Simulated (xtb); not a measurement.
C₃H₈O₂, charge -1, doublet, at the geometry of the source list (a state made from the parent by changing its charge; the spin is typed, not shown lowest); GFN2-xTB run with xtb.

xtb was given this input:
```
$ xtb mol.xyz --gfn 2 --chrg -1 --uhf 1 --json

# file mol.xyz
13

C      1.49740000     0.21070000     0.26420000
C      0.09340000     0.38200000    -0.30340000
O     -0.62200000     1.41610000     0.34790000
C     -0.71930000    -0.91880000    -0.22110000
O     -2.00020000    -0.74760000    -0.76880000
H      2.03680000     1.15230000     0.20750000
H      1.44840000    -0.10470000     1.30570000
H      2.04010000    -0.54110000    -0.30040000
H      0.14120000     0.70250000    -1.34960000
H     -0.59560000     1.25210000     1.29830000
H     -0.23270000    -1.71600000    -0.78560000
H     -0.79530000    -1.23070000     0.83530000
H     -2.29210000     0.14330000    -0.52990000
```

What the program printed (banner, timings and long lists left out):

```
   ID    Z sym.   atoms
    1    6 C      1, 2, 4
    2    8 O      3, 5
    3    1 H      6-13

           -------------------------------------------------
          |                Calculation Setup                |
           -------------------------------------------------

           -------------------------------------------------
          |                 G F N 2 - x T B                 |
           -------------------------------------------------

          ...................................................
          :                      SETUP                      :
          :.................................................:
          :  # basis functions                  28          :
          :  # atomic orbitals                  28          :
          :  # shells                           18          :
          :  # electrons                        33          :
          :  max. iterations                   250          :
          :  Hamiltonian                  GFN2-xTB          :
          :  restarted?                      false          :
          :  GBSA solvation                  false          :
          :  PC potential                    false          :
          :  electronic temp.          300.0000000     K    :
          :  accuracy                    1.0000000          :
          :  -> integral cutoff          0.2500000E+02      :
          :  -> integral neglect         0.1000000E-07      :
          :  -> SCF convergence          0.1000000E-05 Eh   :
          :  -> wf. convergence          0.1000000E-03 e    :
          :  Broyden damping             0.4000000          :
          :  net charge                         -1          :
          :  unpaired electrons                  1          :
          ...................................................

 iter      E             dE          RMSdq      gap      omega  full diag
   1    -18.6021716 -0.186022E+02  0.411E+00    0.91       0.0  T
   2    -18.6456300 -0.434584E-01  0.215E+00    0.65       1.0  T
   3    -18.6430394  0.259068E-02  0.112E+00    0.74       1.0  T
   4    -18.6438447 -0.805315E-03  0.578E-01    0.70       1.0  T
   5    -18.6486259 -0.478121E-02  0.943E-02    0.69       1.0  T
   6    -18.6486700 -0.441196E-04  0.385E-02    0.69       1.0  T
   7    -18.6486746 -0.462285E-05  0.114E-02    0.69       2.4  T
   8    -18.6486747 -0.649701E-07  0.515E-03    0.69       5.4  T
   9    -18.6486748 -0.127268E-06  0.116E-03    0.69      23.8  T
[...]
         :: total energy             -18.476055385088 Eh    ::
[...]
    11   1 H        0.924    -0.074     4.721     3.398
    12   1 H        0.923    -0.063     4.436     3.294
    13   1 H        0.805     0.238     0.940     1.523

 Mol. C6AA /au·bohr⁶  :       1412.690115
 Mol. C8AA /au·bohr⁸  :      27743.754205
 Mol. α(0) /au        :         55.008034

Wiberg/Mayer (AO) data.
largest (>0.10) Wiberg bond orders for each atom

 ---------------------------------------------------------------------------
     #   Z sym  total        # sym  WBO       # sym  WBO       # sym  WBO
 ---------------------------------------------------------------------------
     1   6 C    3.980 --     7 H    0.984     6 H    0.974     2 C    0.973
                             8 H    0.934
     2   6 C    3.926 --     4 C    1.080     1 C    0.973     9 H    0.964
                             3 O    0.742
     3   8 O    1.825 --    10 H    0.848     2 C    0.742
     4   6 C    3.960 --     2 C    1.080    12 H    0.965    11 H    0.930
                             5 O    0.818
     5   8 O    1.877 --    13 H    0.853     4 C    0.818
     6   1 H    0.999 --     1 C    0.974
     7   1 H    0.999 --     1 C    0.984
     8   1 H    0.995 --     1 C    0.934
     9   1 H    0.998 --     2 C    0.964
    10   1 H    0.967 --     3 O    0.848
    11   1 H    0.994 --     4 C    0.930
    12   1 H    0.996 --     4 C    0.965
    13   1 H    0.942 --     5 O    0.853
 ---------------------------------------------------------------------------

Topologies differ in total number of bonds
Writing topology from bond orders to xtbtopo.mol

molecular dipole:
                 x           y           z       tot (Debye)
 q only:        0.985      -0.125       0.557
   full:        1.251      -0.183       0.786       3.784
molecular quadrupole (traceless):
                xx          xy          yy          xz          yz          zz
 q only:       -2.995      -3.064      -1.989      -3.082      -1.972       4.984
  q+dip:       -4.180      -3.100      -2.099      -4.338      -2.847       6.280
   full:       -3.923      -3.480      -2.271      -4.105      -2.397       6.195

           -------------------------------------------------
          | TOTAL ENERGY              -18.476055385088 Eh   |
          | GRADIENT NORM               0.457187868065 Eh/α |
          | HOMO-LUMO GAP               0.689327288247 eV   |
           -------------------------------------------------

normal termination of xtb
```
